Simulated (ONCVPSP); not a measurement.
**Transferability test, ONCV potential for Cf**

californium (Cf), optimised norm-conserving Vanderbilt (ONCV), made with ONCVPSP 4.0.1 (PW91, scalar-relativistic). Core [Xe] 4f14 5d10, reference 5f9 6s2 6p6 6d1 7s2. Waves: 6s+7s: rc 1.85 bohr, ncon 4, nbas 7, qcut 5.6 1/bohr, 3 projectors, debl 2.1 Ha; 6p: rc 2.20 bohr, ncon 4, nbas 7, qcut 5.7 1/bohr, 3 projectors, debl 1.5 Ha; 6d: rc 3.70 bohr, ncon 5, nbas 10, qcut 3.6 1/bohr, 3 projectors, debl 1.9 Ha; 5f: rc 1.15 bohr, ncon 4, nbas 7, qcut 11.1 1/bohr, 3 projectors, debl 3.2 Ha. Local part: polynomial inside 0.70 bohr (lpopt 5, dvloc0 -1 Ha). Core correction: none.

Energies are relative to the spin-unpolarised reference configuration 5f9 6s2 6p6 6d1 7s2; without spin polarisation the order of configurations can differ from experiment.

```json
{"valence configuration": "5f10 6s2 6p6 6d0 7s2", "charge": "0", "ΔE all-electron (eV)": "-4.950", "error AE − PS (meV)": "-97"}
{"valence configuration": "5f10 6s2 6p6 6d0 7s1", "charge": "+1", "ΔE all-electron (eV)": "1.685", "error AE − PS (meV)": "-97"}
{"valence configuration": "5f10 6s2 6p6 6d0 7s0", "charge": "+2", "ΔE all-electron (eV)": "14.062", "error AE − PS (meV)": "-97"}
{"valence configuration": "5f10 6s2 6p6 6d0 7s0 7p1", "charge": "+1", "ΔE all-electron (eV)": "6.005", "error AE − PS (meV)": "-95"}
```

Levels in the configuration 5f10 6s2 6p6 6d0 7s0 7p1:

```csv
level,all-electron (eV),pseudo (eV)
5f,-12.432,-12.387
6s,-64.779,-64.685
6p,-32.567,-32.509
7p,-6.014,-6.011
```

Note: ghosts flagged at negative energy: s at -915.4 eV, p at -448.7 eV; GHOST(+) flagged for d at 10.1 eV, s at 173.7 eV, f at 281.3 eV. A true bound ghost makes a file unfit for plane-wave use.

The ONCVPSP run behind this needed 9.2 s (wall time) on one thread (processor not recorded).
